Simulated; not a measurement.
A set of 12 reactions (substitution), with CCSD(T)/CBS values in kJ/mol:

```
                                                               reaction     ΔE
                                     `FC(F)Br` + HBr → `FC(Br)Br` + H–F    7.9
 `C#C[Si](F)([AlH2])S` + `O[SiH2]F` → `C#CO[SiH2]F` + `F[SiH]([AlH2])S`  148.3
                                `CBC(C)F` + `S=CS` → `CSC=S` + `BC(C)F`   59.6
         `CC(C)CC(C)C` + `[NH2][Sn][OH]` → `C[O][Sn][NH2]` + `CCCC(C)C`   62.5
                      `FC(Cl)C(F)(F)Br` + `BO` → `BOC(F)Cl` + `FC(F)Br`   17.7
                                    `C=C(O)Br` + H–F → `C=C(F)Br` + H₂O   16.4
                       `N/C=C\[SiH2]I` + CH₃OH → `CO/C=C/N` + `[SiH3]I`   94.8
                              `BCC[SiH2]Cl` + H–F → `FCC[SiH2]Cl` + BH₃   87.7
                                       `C=C(S)S` + HI → `C=C(S)I` + H₂S    2.9
                 `FCCCS` + `[CH3][AlH][OH]` → `[CH3][AlH][O]CS` + `CCF`   34.2
`C=CCOC(C)=O` + `O[SiH2]O[SiH](O)O` → `CO[SiH](O)O[SiH2]O` + `C=CCOC=O`   85.5
                  `C=C(C)C(N)=O` + `[SiH3]S` → `C=C(C)S[SiH3]` + `NC=O`   31.3
```

Isolated molecules relaxed with PBE0-D4/def2-TZVP; ΔE leaves out vibrations. CCSD(T)/CBS is the MP2 limit (def2-TZVPP, def2-QZVPP) plus CCSD(T) − MP2 in def2-TZVPP, frozen cores. This one scheme is used for every species. Double bonds are as drawn, so ΔE can hold a change between cis and trans. Functionals use def2-TZVPP. B3LYP here is the variant with VWN-RPA as its local correlation; programs differ in this. Elements past krypton have def2 core potentials. For Br, I, Sn outer-core shells are correlated without core-valence functions, which leaves a few kJ/mol of doubt a bond. Scalar relativity is left out up to krypton. Each species was taken in one conformer, which may not be the lowest. Close contacts that the SMILES don't draw, and that count in the energies: S···Al 2.53 Å in `F[SiH]([AlH2])S`; S···Al 2.56 Å in `[CH3][AlH][O]CS`.

**Question.** Give the mean, mean absolute and largest difference (level minus CCSD(T)/CBS, kJ/mol) for: r2SCAN-D4, PBE0-D4, B3LYP-D4, ωB97M-V, B2PLYP, PBE, r2SCAN, PBE0, HF/def2-TZVPP, MP2/def2-TZVPP, CCSD/def2-TZVPP, CCSD(T)/def2-TZVPP, HF/def2-QZVPP, HF/CBS(def2). (An estimate is asked.)

**Answer.** The calculation gave: 
```csv
level,mean,mean absolute,largest
r2SCAN-D4,-3.0,7.8,-21.7
PBE0-D4,-2.7,6.3,-23.6
B3LYP-D4,-4.9,7.8,-14.0
ωB97M-V,-1.6,6.0,-16.2
B2PLYP,-3.3,6.1,-12.0
PBE,-6.2,9.6,-31.4
r2SCAN,-3.3,8.3,-22.3
PBE0,-3.3,7.8,-24.9
HF/def2-TZVPP,-3.7,13.9,34.8
MP2/def2-TZVPP,1.4,2.9,5.9
CCSD/def2-TZVPP,-0.7,4.7,11.4
CCSD(T)/def2-TZVPP,-1.1,3.7,7.7
HF/def2-QZVPP,-4.0,14.0,34.6
HF/CBS(def2),-4.0,14.0,34.6
```

The largest T1 diagnostic in the set is 0.018, for `S=CS` (customary mark 0.02).

CCSD(T)/CBS is a level of theory with its own doubt, and the functionals carry their triple-zeta basis error, so these figures describe this set and don't rank the functionals.

Wall times of runs on species here (2 to 23 atoms): PBE0-D4/def2-TZVPP single point (45 runs), 0.15 to 16 s each on 2 to 4 threads, plus one NVIDIA H100 GPU for 5 of the runs; CCSD(T)/def2-QZVPP single point (9 runs), 0.75 to 87 s each on 2 threads, plus one NVIDIA H100 GPU for one of the runs; MP2/def2-QZVPP single point (35 runs), 4.1 to 58 s each on 2 to 4 threads, plus one NVIDIA H100 GPU for 6 of the runs; PBE0-D4/def2-TZVP vibrational analysis (35 runs), 0.8 s to 8.7 min each on 2 to 4 threads, plus one NVIDIA H100 GPU for one of the runs. They ran on various AMD EPYC, Arm Neoverse and Intel Xeon processors (where recorded). Some hosts and some GPUs were shared with other jobs. The program was a development build.
